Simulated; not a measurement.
Tb3+, 62 electrons, occupied as [Kr] 4d9 4f9 5s2 5p6 (not the ground configuration). Method: scalar-relativistic Kohn-Sham, LDA (Slater exchange, Perdew-Wang correlation), spin-polarised, spherical densities, finite nucleus; open shells are filled with parallel spins first (spin-orbit coupling, left out, can overturn this in heavy ions); Fermi nuclear charge, rms radius 5.06 fm; computed with a radial shooting solver on a logarithmic mesh with Libxc functionals.

Normalised radial functions P(r) = r R(r), r in bohr:

```
   r/bohr * 4d down, o 5s down, + 4f up (the largest magnitude, 1.41, reaches the edge; | marks zero, & curves that meet)
 0.001552                             &o
 0.001778                             &o
 0.002037                             & o
 0.002353                             & o
 0.002696                             & o
 0.003088                             & o
 0.003567                             & o
 0.004086                             & o
 0.004719                             &  o
 0.005407                             &  o
 0.006194                             &  o
 0.007154                             &  o
 0.008196                             &  o
  0.00939                             &  o
  0.01084                             &  o
  0.01242                             &  o
  0.01423                             &  o
  0.01644                             & o
  0.01883                             +*o
  0.02158                             +&
  0.02492                             &*
  0.02855                            o+*
  0.03271                           o + *
  0.03777                          o  +  *
  0.04328                         o   +   *
  0.04958                        o    +    *
  0.05726                        o    +     *
   0.0656                        o    +       *
  0.07576                         o   |+        *
   0.0868                          o  |+         *
  0.09945                            o| +          *
   0.1148                             | &            *
   0.1316                             |  +o           *
   0.1507                             |    +o        *
   0.1741                             |     +o      *
   0.1995                             |      o+  *
   0.2285                             |    o*   +
   0.2639                            *|o           +
   0.3024                     *   o   |              +
   0.3464               *     o       |                 +
   0.4001        *          o         |                   +
   0.4583    *              o         |                    +
   0.5251  *                  o       |                     +
   0.6064   *                       o |                    +
   0.6948     *                       |   o               +
    0.796         *                   |          o       +
   0.9193              *              |               o+
    1.053                   *         |             +    o
    1.216                      *      |           +       o
    1.394                         *   |        +        o
    1.597                           * |      +       o
    1.844                            *|    +     o
    2.112                             *   +   o
     2.42                             * +  o
    2.795                             *+o
    3.202                             *&
    3.669                             &
    4.237                             &
    4.854                             &
```

4d down: eigenvalue -177.55 eV, 1 radial node at r = 0.261 bohr, <r> = 0.622 bohr, 90 % of the charge inside 0.935 bohr. 5s down: eigenvalue -75.751 eV, 4 radial nodes at r = 0.0261, 0.104, 0.270, 0.640 bohr, <r> = 1.30 bohr, 90 % of the charge inside 1.88 bohr. 4f up: eigenvalue -37.591 eV, 0 radial nodes, <r> = 0.804 bohr, 90 % of the charge inside 1.36 bohr.

Cost: the calculation behind this took 0.19 s (wall time) on one thread (processor not recorded).
